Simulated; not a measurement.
The gradient vanishes at this geometry of SiH2Cl2.

```xyz
5

Si    -0.0036    -0.1400     0.0048
Cl     1.6992     0.9891     0.0053
Cl    -1.6509     1.0658    -0.0755
H     -0.0508    -0.9147     1.2583
H      0.0060    -1.0000    -1.1928
```
Charge 0, spin multiplicity 1.

### Question
Minimum or saddle, according to r2SCAN/def2-TZVP, unrestricted?

### Answer
Minimum. Modes (cm⁻¹): 186, 524, 586, 596, 712, 874, 955, 2266, 2280. No other multiplicity that converged ends lower. At this point <S²> = 0.00.
